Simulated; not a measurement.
Fr18+, configuration [Xe] 4f14 5d1 (the NIST ground configuration).

Method: Dirac Kohn-Sham, PBE, spin-unpolarised, spherical densities, point nucleus; open shells are shared between the two j in proportion to 2j + 1; computed with a radial shooting solver on a logarithmic mesh with Libxc functionals.

Energy parts (eV):
total: -659021.30
kinetic: 786965.31
electron-nucleus: -1657416.20
Hartree: 222820.45
exchange-correlation: -11390.85

Orbitals (lengths in bohr, moments of r in powers of bohr):
1s1/2: occ. 2; eigenvalue (eV) -101599.4; <r^4> 2.618e-07; small-component weight 1.12e-01
2s1/2: occ. 2; eigenvalue (eV) -18882.80; <r^4> 0.00003653; small-component weight 2.61e-02
2p1/2: occ. 2; eigenvalue (eV) -18185.11; <r^4> 0.00002125; small-component weight 2.62e-02
2p3/2: occ. 4; eigenvalue (eV) -15274.38; <r^4> 0.00003692; small-component weight 2.26e-02
3s1/2: occ. 2; eigenvalue (eV) -4940.907; <r^4> 0.001305; small-component weight 8.89e-03
3p1/2: occ. 2; eigenvalue (eV) -4625.620; <r^4> 0.001119; small-component weight 8.84e-03
3p3/2: occ. 4; eigenvalue (eV) -3964.319; <r^4> 0.001676; small-component weight 7.79e-03
3d3/2: occ. 4; eigenvalue (eV) -3457.307; <r^4> 0.001077; small-component weight 7.68e-03
3d5/2: occ. 6; eigenvalue (eV) -3319.431; <r^4> 0.001212; small-component weight 7.41e-03
4s1/2: occ. 2; eigenvalue (eV) -1475.308; <r^4> 0.02716; small-component weight 3.16e-03
4p1/2: occ. 2; eigenvalue (eV) -1335.776; <r^4> 0.02806; small-component weight 3.06e-03
4p3/2: occ. 4; eigenvalue (eV) -1167.357; <r^4> 0.04063; small-component weight 2.66e-03
4d3/2: occ. 4; eigenvalue (eV) -942.6842; <r^4> 0.04389; small-component weight 2.46e-03
4d5/2: occ. 6; eigenvalue (eV) -911.1612; <r^4> 0.04870; small-component weight 2.36e-03
4f5/2: occ. 6; eigenvalue (eV) -617.0840; <r^4> 0.05559; small-component weight 2.03e-03
4f7/2: occ. 8; eigenvalue (eV) -609.2186; <r^4> 0.05839; small-component weight 1.99e-03
5s1/2: occ. 2; eigenvalue (eV) -569.3066; <r^4> 0.4497; small-component weight 1.05e-03
5p1/2: occ. 2; eigenvalue (eV) -515.0674; <r^4> 0.5261; small-component weight 9.77e-04
5p3/2: occ. 4; eigenvalue (eV) -472.2910; <r^4> 0.7142; small-component weight 8.70e-04
5d3/2: occ. 0.4; eigenvalue (eV) -388.6395; <r^4> 1.005; small-component weight 7.45e-04
5d5/2: occ. 0.6; eigenvalue (eV) -381.2170; <r^4> 1.085; small-component weight 7.24e-04

The highest occupied level is 5d5/2 at -381.22 eV. For comparison, the ionisation energy in NIST's Atomic Spectra Database is 400 eV (theoretical). In exact Kohn-Sham theory the highest level is minus the ionisation energy, but local and semilocal functionals leave it too shallow, through self-interaction and a potential that decays too fast; potentials with the right tail come closer. The density falls to 0.001 e/bohr^3 at r = 1.83 bohr. Summed over all electrons, <r^2> = 12.11 bohr^2, which gives a Langevin (diamagnetic) susceptibility term of -9.59 x 10^-6 cm^3/mol.

Beside tabulated values, note that spin-unpolarised runs miss the spin-polarisation part of the exchange energy of open shells.

Time and hardware: the run behind this needed 0.16 s on one thread (processor not recorded).
